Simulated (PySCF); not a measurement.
# 17O chemical shifts

A single conformation, gas phase, equivalent nuclei averaged, non-relativistic. GFN2-xTB structure; PBE0/pcSseg-1 with gauge-including orbitals; PySCF 2.14.

Shieldings were converted by a linear fit to measured shifts: 17O (scatter 10.7 ppm rms, 12.2 ppm with the 3 outliers that the fit left out vs liquid water, solution or neat liquid). Occasional misses reach two or three times the rms, and more in compound classes unlike the fitted ones.

Give the 17O shifts of `CCC[P@H](=O)C(C)(C)C`, `FCOC1=CCC=CO1`, `O=C(OCC(F)(F)F)[SiH2]F`, `O[SiH2][Si]1(O[SiH3])SCCS1`, `C=C[C@@H](C#N)O[SiH2]C#N`, `CCOC/N=C\C(C)=O`, `C=CCC1=CC(=O)[SiH2][SiH2]C1`, `CCC[P@@H](=O)CC(C)C`.

## Answers


```tsv
compound	environment	δ (ppm)
CCC[P@H](=O)C(C)(C)C	P=O oxygen	19.0
[F:1][CH2:2][O:3][C:4]1=[CH:5][CH2:6][CH:7]=[CH:8][O:9]1	O9: ether oxygen	105.3
[F:1][CH2:2][O:3][C:4]1=[CH:5][CH2:6][CH:7]=[CH:8][O:9]1	O3: ether oxygen	86.7
[O:1]=[C:2]([O:3][CH2:4][C:5]([F:6])([F:7])[F:8])[SiH2:9][F:10]	O1: ester carbonyl oxygen	416.9
[O:1]=[C:2]([O:3][CH2:4][C:5]([F:6])([F:7])[F:8])[SiH2:9][F:10]	O3: ester alkoxy oxygen	159.5
[OH:1][SiH2:2][Si:3]1([O:4][SiH3:5])[S:6][CH2:7][CH2:8][S:9]1	O4: oxygen bonded to 2 Si	25.2
[OH:1][SiH2:2][Si:3]1([O:4][SiH3:5])[S:6][CH2:7][CH2:8][S:9]1	O1: oxygen bonded to Si, H	-39.6
C=C[C@@H](C#N)O[SiH2]C#N	oxygen bonded to C, Si	1.8
[CH3:1][CH2:2][O:3][CH2:4]/[N:5]=[CH:6]\[C:7]([CH3:8])=[O:9]	O9: ketone oxygen	543.1
[CH3:1][CH2:2][O:3][CH2:4]/[N:5]=[CH:6]\[C:7]([CH3:8])=[O:9]	O3: ether oxygen	35.0
C=CCC1=CC(=O)[SiH2][SiH2]C1	carbonyl oxygen	726.9
CCC[P@@H](=O)CC(C)C	P=O oxygen	9.9
```

Cost: 8 timed runs behind this (PBE0/pcSseg-1 NMR shielding; inputs of 14 to 26 atoms) took 33 s to 1.7 min of wall time each (median 56 s), on one thread of various AMD EPYC, Arm Neoverse and Intel Xeon processors. The hosts were shared with other jobs.
